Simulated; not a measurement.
The numbers below are computed, except where a source is named.
Np V, configuration [Rn] 5f3 (the NIST ground configuration). Level of theory: Dirac Kohn-Sham, BLYP, spin-unpolarised, spherical densities, finite nucleus; open shells fill j = l - 1/2 first; Fermi nuclear charge, rms radius 5.7436 fm (a radial shooting solver on a logarithmic mesh with Libxc functionals).

Normalised radial functions P(r) = r R(r) (large component), r in bohr:

| r | 5d3/2 | 5d5/2 | 5f5/2 |
|---|---|---|---|
| 0.002694 | 0.0007 | 0.0003 | 0.0000 |
| 0.004183 | 0.0019 | 0.0009 | 0.0000 |
| 0.006496 | 0.0052 | 0.0031 | 0.0000 |
| 0.01009 | 0.0147 | 0.0100 | 0.0002 |
| 0.01566 | 0.0402 | 0.0305 | 0.0008 |
| 0.02432 | 0.1033 | 0.0850 | 0.0033 |
| 0.03776 | 0.2334 | 0.2052 | 0.0137 |
| 0.05862 | 0.4203 | 0.3914 | 0.0494 |
| 0.09102 | 0.4888 | 0.4880 | 0.1470 |
| 0.1413 | 0.1018 | 0.1522 | 0.3289 |
| 0.2195 | -0.5959 | -0.5463 | 0.4755 |
| 0.3407 | -0.4707 | -0.5169 | 0.2790 |
| 0.5291 | 0.7315 | 0.6388 | -0.3462 |
| 0.8215 | 1.2550 | 1.2475 | -0.8911 |
| 1.276 | 0.6153 | 0.6594 | -0.8658 |
| 1.981 | 0.1048 | 0.1228 | -0.4744 |
| 3.075 | 0.0046 | 0.0062 | -0.1391 |
| 4.775 | 0.0000 | 0.0000 | -0.0156 |

5d3/2: eigenvalue -147.61 eV, 2 radial nodes at r = 0.151, 0.413 bohr, <r> = 0.844 bohr, 90 % of the charge inside 1.23 bohr. 5d5/2: eigenvalue -138.80 eV, 2 radial nodes at r = 0.156, 0.425 bohr, <r> = 0.871 bohr, 90 % of the charge inside 1.27 bohr. 5f5/2: eigenvalue -41.431 eV, 1 radial node at r = 0.425 bohr, <r> = 1.27 bohr, 90 % of the charge inside 1.99 bohr.

The run behind this took 0.21 s of wall time on one thread (processor not recorded).
